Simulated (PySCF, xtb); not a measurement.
Ga(Cl)(Me)(OH) (CH4ClGaO), SMILES [CH3][Ga]([OH])[Cl].

GFN2-xTB (xtb) at its own geometry gives an orbital gap of 4.55 eV and a dipole moment of 1.77 D.

The structure is a stationary point at TPSSh-D3(BJ)/def2-SVP. The structure was generated by enumeration; whether it is a known compound was not checked. Other conformers were not sampled.

Question: What does PBE/def2-TZVP in PySCF give? (An estimate is asked for; the answer gives what the named calculation found.)

Answer: gap 5.82 eV (levels -7.22 and -1.40 eV), dipole 1.36 D.
